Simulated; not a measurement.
Dispersion coefficients C6 (hartree bohr^6) between ground-configuration atoms and ions, from the Casimir-Polder integral (3/pi) of alpha_A(iw) alpha_B(iw). Calculated with a radial shooting solver on a logarithmic mesh with Libxc functionals: scalar-relativistic Kohn-Sham, LB94 model potential, spin-unpolarised, spherical densities, finite nucleus; Fermi nuclear charge, rms radius of each element as measured or else 0.836 A^(1/3) + 0.57 fm. Response by self-consistent Sternheimer equations with the Hartree and adiabatic LDA kernel, the relativistic mass of each level held fixed and spin-orbit coupling left out. For heavy and open-shell atoms this level of theory can miss by tens of per cent.

| C6 | Mn2+ | Pb | Ni3+ | Tl | Si | Bi | Md+ | Pr |
|---|---|---|---|---|---|---|---|---|
| Mn2+ | 11.27 |  |  |  |  |  |  |  |
| Pb | 67.15 | 523.5 |  |  |  |  |  |  |
| Ni3+ | 6.532 | 34.94 | 3.977 |  |  |  |  |  |
| Tl | 62.16 | 480.5 | 32.53 | 441.4 |  |  |  |  |
| Si | 48.18 | 402.2 | 24.10 | 368.2 | 313.9 |  |  |  |
| Bi | 68.14 | 523.4 | 35.55 | 480.3 | 401.4 | 524.4 |  |  |
| Md+ | 49.30 | 361.7 | 26.50 | 332.6 | 273.9 | 362.3 | 253.3 |  |
| Pr | 113.7 | 1051 | 55.74 | 966.0 | 827.4 | 1034 | 707.1 | 2413 |

Static polarisabilities (bohr^3): Mn2+ ([Ar] 3d5) 3.796, Pb ([Hg] 6p2) 49.19, Ni3+ ([Ar] 3d7) 1.670, Tl ([Hg] 6p1) 46.24, Si ([Ne] 3s2 3p2) 39.33, Bi ([Hg] 6p3) 46.12, Md+ ([Rn] 5f13 7s1) 31.73, Pr ([Xe] 4f3 6s2) 156.4. The combination rule 2 Ca Cb / ((alpha_b/alpha_a) Ca + (alpha_a/alpha_b) Cb) gives 1016 for Pr-Bi, against 1034 from the integral.

Cost: 8 timed runs behind this took 0.23 to 3.3 s of wall time each (median 0.85 s), on one thread (processor not recorded).
